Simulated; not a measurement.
Effect of the nuclear size on neutral meitnerium, [Rn] 5f14 6d7 7s2. Method: Dirac Kohn-Sham, relativistic LDA (MacDonald-Vosko exchange, VWN5 correlation), spin-unpolarised, spherical densities, finite nucleus; open shells are shared between the two j in proportion to 2j + 1; Fermi nuclear charge, rms radius 6.02 fm; computed with a radial shooting solver on a logarithmic mesh with Libxc functionals. The rms radius is varied about that value; shifts are against it.

rms radius (fm)  total energy shift (eV)  density at nucleus (e/bohr^3)  1s1/2 shift (meV)  2s1/2 shift (meV)  6s1/2 shift (meV)  6p1/2 shift (meV)  7s1/2 shift (meV)  6d5/2 shift (meV)  7p1/2 (empty) shift (meV)
4.9361                              -654                      3.102e+07            -235000             -48200               -219              -20.8              -20.5               9.12                       1.66
5.7487                              -165                      2.721e+07             -59400             -12200              -55.4              -5.28              -5.18               2.30                      0.418
6.0196                                 0                      2.615e+07              0.000              0.000              0.000              0.000              0.000              0.000                      0.000
6.3868                               226                      2.485e+07              81200              16600               75.6               7.24               7.07              -3.15                     -0.570
6.7299                               439                      2.375e+07             158000              32300                147               14.1               13.7              -6.11                      -1.10

Slopes of the eigenvalues against <r^2> in GHz/fm^2, as finite differences over the two radii next to the reference (eigenvalue slopes, not the field-shift constants of lines): 1s1/2 4390000, 2s1/2 899000, 6s1/2 4090, 6p1/2 391, 7s1/2 383, 6d5/2 -170, 7p1/2 (empty) -30.8.

Timing: 5 timed runs behind this took 0.3 s of wall time each, on one thread (processor not recorded).
